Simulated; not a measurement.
Species: Sn+. Configuration: [Kr] 4d9 5s2 5p1 4f1 (not the ground configuration). Calculated with a radial shooting solver on a logarithmic mesh with Libxc functionals: Dirac Kohn-Sham, LDA (Slater exchange, Perdew-Wang correlation), spin-unpolarised, spherical densities, finite nucleus; open shells fill j = l - 1/2 first; Fermi nuclear charge, rms radius 4.6519 fm.

Normalised radial functions P(r) = r R(r) (large component), r in bohr:

r,4f5/2
0.002652,0.0000
0.003652,0.0000
0.005069,0.0000
0.006981,0.0000
0.009614,0.0000
0.01335,0.0000
0.01838,0.0000
0.02531,0.0000
0.03485,0.0000
0.04838,0.0001
0.06663,0.0002
0.09176,0.0005
0.1274,0.0014
0.1754,0.0034
0.2416,0.0071
0.3354,0.0137
0.4618,0.0232
0.636,0.0351
0.8829,0.0489
1.216,0.0661
1.674,0.0931
2.324,0.1395
3.201,0.2061
4.408,0.2864
6.119,0.3591
8.427,0.3539
11.6,0.2277
16.11,0.0748
22.19,0.0109

4f5/2: eigenvalue -2.513 eV, 0 radial nodes, <r> = 7.85 bohr, 90 % of the charge inside 11.8 bohr.

Run time: the run behind this took 0.15 s of wall time on one thread (processor not recorded).
